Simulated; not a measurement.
Input and output for Cu(NH3)(vinyl) (C2H6CuN).

```yaml
crystal:
  periodic: [false, false, false]
  atoms:
    - {symbol: Cu, position_ang: [-0.082050, -0.305248, 0.396670]}
    - {symbol: N, position_ang: [-0.086937, -0.316728, 2.370487]}
    - {symbol: H, position_ang: [-0.375384, -1.230163, 2.752910]}
    - {symbol: H, position_ang: [-0.733054, 0.384599, 2.763496]}
    - {symbol: H, position_ang: [0.844190, -0.113012, 2.764546]}
    - {symbol: C, position_ang: [-0.083060, -0.307168, -1.474111]}
    - {symbol: C, position_ang: [0.202937, 0.738736, -2.284162]}
    - {symbol: H, position_ang: [-0.342476, -1.250410, -2.003994]}
    - {symbol: H, position_ang: [0.475784, 1.737336, -1.895608]}
    - {symbol: H, position_ang: [0.180040, 0.662059, -3.390224]}
basis:
  gaussian: {orbitals: def2-mTZVPP}
hamiltonian: {xc: {name: revPBE}, dispersion: d4}
scf: {omitted_lower_state_checks: [starts]}
```

```sh
$ dft run in.yaml --threads 4 --pin off --events-out ev --progress --plain --max-ram 3916MiB
```

Shortened log:

```
Functional definition: revPBE
1249 factors; their error is unknown
mean field evaluation 1: about -48283.7782 eV, gradient 8.8e1 eV
mean field evaluation 2: about -48173.3822 eV, gradient 3.2e2 eV
mean field evaluation 4: about -48299.6557 eV, gradient 2.9e1 eV
mean field evaluation 8: about -48300.2790 eV, gradient 1.6e0 eV
mean field evaluation 16: about -48300.2367 eV, gradient 4.7e-5 eV
mean field -48300.23672886 eV, -1775.0009607094 hartree, gradient 6.0e-5 eV, S^2 0.000000; 0 other end points of the search recorded, 0 dependent functions left out
reference -48300.23679414 eV, -1775.0009631083 hartree; 27, 27 occupied and 98, 98 virtual orbitals, 1249 factors
Total energy: -48300.74178084 eV, -1775.0195210274 hartree
Checks for a lower state left out: starts
```

It took 1.4 s on 4 threads of Arm Neoverse V1 on a shared host.
